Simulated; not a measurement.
A set of 12 reactions (ligand exchange), with CCSD(T)/CBS values in kJ/mol:

```tsv
reaction	ΔE
`[O]=[V]([OH])([OH])[Cl]` + H–F → `[O]=[V]([OH])([OH])[F]` + HCl	3.3
`[NH2][Ta]([NH2])(=[O])[OH]` + NH₃ → `[NH2][Ta]([NH2])([NH2])=[O]` + H₂O	53.1
`[NH]=[Mo](=[NH])([NH2])[Cl]` + CH₃OH → `C[O][Mo](=[NH])(=[NH])[NH2]` + HCl	49.9
`COB(N)OC` + H–F → `COB(N)F` + CH₃OH	-20.0
`BOC=N` + `C[SiH](N)Cl` → `BN[SiH](C)Cl` + `N=CO`	-22.7
`F[SiH2]C[SiH3]` + HCl → `[SiH3]C[SiH2]Cl` + H–F	33.1
`[CH3][Al]([Cl])[Cl]` + HBr → `[CH3][Al]([Cl])[Br]` + HCl	-1.1
`BB(C)F` + H₂Se → `CB(F)[SeH]` + BH₃	-92.1
`C#[C][GeH2][GaH][NH2]` + H–F → `C#[C][GeH2][F]` + `[NH2][GaH2]`	-7.8
`O[SiH2][SiH2]P` + PH₃ → `PP` + `O[SiH2][SiH3]`	25.6
`[CH3][Ge]([CH3])([F])[F]` + CH₃SH → `C[S][Ge]([CH3])([F])[F]` + CH₄	-51.8
`[NH]=[Mo](=[NH])([NH2])[Cl]` + H–F → `[NH]=[Mo](=[NH])([F])[Cl]` + NH₃	-39.7
```

Calculated with an electronic-structure code (gas phase, PBE0-D4/def2-TZVP geometries, no zero-point term in ΔE). CCSD(T)/CBS adds triple-zeta CCSD(T) − MP2 to the extrapolated MP2 energy (def2 sets, frozen cores). This one scheme is used for every species. DFT in def2-TZVPP. B3LYP here is the variant with VWN-RPA as its local correlation; programs differ in this. Elements past krypton have def2 core potentials. For Br, Ga, Ge, Mo, Se, Ta, V outer-core shells are correlated without core-valence functions, which leaves a few kJ/mol of doubt a bond. Scalar relativity is left out up to krypton. One conformer a species, not always the lowest.

(1) Give the mean, mean absolute and largest difference (level minus CCSD(T)/CBS, kJ/mol) for: PBE-D4, r2SCAN-D4, B3LYP-D4, ωB97M-V, B2PLYP, PBE, r2SCAN, PBE0, MP2/def2-TZVPP, SCS-MP2/def2-TZVPP, CCSD(T)/def2-TZVPP, HF/def2-QZVPP, MP2/CBS(def2), CCSD/CBS(def2). (An estimate is asked.)

The largest T1 diagnostic in the set is 0.032, for `[O]=[V]([OH])([OH])[F]` (customary mark 0.02).

CCSD(T)/CBS is a level of theory with its own doubt, and the functionals carry their triple-zeta basis error, so these figures describe this set and don't rank the functionals.

Results:

(1) Computed: 
```csv
level,mean,mean absolute,largest
PBE-D4,-3.4,6.1,-11.9
r2SCAN-D4,-4.4,7.1,-17.7
B3LYP-D4,-2.8,6.1,-11.2
ωB97M-V,-3.1,5.7,-13.4
B2PLYP,-2.0,5.5,-15.9
PBE,-3.8,6.9,-16.8
r2SCAN,-4.5,7.6,-19.1
PBE0,-2.4,4.7,-11.1
MP2/def2-TZVPP,1.5,5.1,21.4
SCS-MP2/def2-TZVPP,-0.2,4.6,-15.1
CCSD(T)/def2-TZVPP,-0.8,2.4,-6.3
HF/def2-QZVPP,-4.1,13.7,-42.8
MP2/CBS(def2),2.3,6.2,25.5
CCSD/CBS(def2),-0.1,2.2,-5.2
```

Wall-clock times of runs on species here (2 to 14 atoms): PBE-D4/def2-TZVPP single point (38 runs), 0.2 to 4.5 s each on 2 to 8 threads, plus one NVIDIA H100 GPU for 3 of the runs; r2SCAN-D4/def2-TZVPP single point (38 runs), 0.45 to 9.5 s each on 2 to 8 threads, plus one NVIDIA H100 GPU for 3 of the runs; CCSD(T)/def2-QZVPP single point (15 runs), 0.75 s to 9.2 min each on 2 to 4 threads, plus one NVIDIA H100 GPU for one of the runs; PBE0-D4/def2-TZVP vibrational analysis (32 runs), 0.8 s to 3.8 min each on 2 to 8 threads, plus one NVIDIA H100 GPU for 2 of the runs. They ran on various AMD EPYC, Arm Neoverse and Intel Xeon processors (where recorded). Some hosts and some GPUs were shared, so the times are rough. The program was a development build.
